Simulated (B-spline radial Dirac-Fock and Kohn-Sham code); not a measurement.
# Ionisation of each subshell: Ds¹⁹⁺

System: darmstadtium as Ds¹⁹⁺, 1s2 2s2 2p6 3s2 3p6 3d10 4s2 4p6 4d10 4f14 5s2 5p6 5d10 5f5 6s2 6p6 (tabulated as the ground configuration, which this calculation does not bear out); nuclear rms radius 6.0522 fm (A = 282).

The computed values come from a radial finite-basis atomic code: Dirac-Fock energy differences between relaxed states, corrected for Breit and QED terms. Correlation energy is missing from these numbers. Energies are counted from the vacuum level.

All terms are in eV, carry their sign (relaxation lowers the binding energy) and add up to the binding energy; ⟨r⟩ is the mean radius of the orbital in the initial state.

| subshell | −ε (Koopmans) | relaxation | Gaunt | retardation | QED | binding energy | ⟨r⟩ (bohr) |
| --- | --- | --- | --- | --- | --- | --- | --- |
| K (1s) | 183685.0 | -118.10 | -1019.35 | 98.61 | -494.38 | 182151.8 | 0.010 |
| L1 (2s) | 37580.3 | -65.89 | -139.71 | 11.94 | -93.08 | 37293.6 | 0.042 |
| L2 (2p1/2) | 36522.3 | -73.82 | -230.20 | 17.04 | -17.97 | 36217.3 | 0.033 |
| L3 (2p3/2) | 26733.7 | -62.19 | -127.25 | 33.84 | -13.80 | 26564.3 | 0.046 |
| M1 (3s) | 10458.7 | -34.67 | -30.41 | 2.88 | -21.02 | 10375.5 | 0.110 |
| M2 (3p1/2) | 9957.5 | -36.94 | -48.45 | 2.73 | -4.59 | 9870.3 | 0.102 |
| M3 (3p3/2) | 7583.4 | -30.84 | -26.16 | 7.32 | -4.06 | 7529.6 | 0.125 |
| M4 (3d3/2) | 6813.8 | -35.28 | -20.51 | 2.16 | 1.24 | 6761.4 | 0.107 |
| M5 (3d5/2) | 6401.2 | -33.51 | -14.60 | 2.34 | 0.34 | 6355.7 | 0.113 |
| N1 (4s) | 3330.8 | -14.22 | -7.95 | 0.77 | -5.91 | 3303.4 | 0.236 |
| N2 (4p1/2) | 3088.2 | -14.67 | -12.64 | 0.66 | -1.12 | 3060.5 | 0.232 |
| N3 (4p3/2) | 2408.2 | -11.72 | -6.13 | 1.93 | -1.05 | 2391.2 | 0.273 |
| N4 (4d3/2) | 2032.1 | -12.39 | -4.03 | 0.35 | 0.42 | 2016.5 | 0.265 |
| N5 (4d5/2) | 1919.3 | -11.64 | -2.51 | 0.42 | 0.18 | 1905.8 | 0.276 |
| N6 (4f5/2) | 1426.7 | -13.20 | -0.61 | -0.12 | 0.47 | 1413.3 | 0.256 |
| N7 (4f7/2) | 1394.1 | -12.79 | 0.10 | -0.10 | 0.36 | 1381.7 | 0.261 |
| O1 (5s) | 1185.8 | -4.33 | -2.19 | 0.20 | -1.72 | 1177.8 | 0.467 |
| O2 (5p1/2) | 1075.0 | -4.24 | -3.41 | 0.15 | -0.27 | 1067.2 | 0.475 |
| O3 (5p3/2) | 876.7 | -3.09 | -1.53 | 0.54 | -0.26 | 872.3 | 0.549 |
| O4 (5d3/2) | 708.7 | -2.88 | -0.81 | 0.07 | 0.15 | 705.2 | 0.576 |
| O5 (5d5/2) | 678.2 | -2.63 | -0.43 | 0.09 | 0.09 | 675.4 | 0.597 |
| O6,7 (5f) | 480.8 | -2.11 | 0.18 | -0.04 | 0.13 | 479.0 | 0.661 |
| P1 (6s) | 513.3 | -0.72 | -0.69 | 0.06 | -0.55 | 511.4 | 0.875 |
| P2 (6p1/2) | 464.0 | -0.73 | -1.03 | 0.04 | -0.08 | 462.2 | 0.906 |
| P3 (6p3/2) | 401.5 | -0.46 | -0.47 | 0.17 | -0.07 | 400.6 | 1.030 |

For the deepest level, K (1s), the Breit terms make up -0.505 % of the binding energy, QED -0.271 % and orbital relaxation -0.065 %.
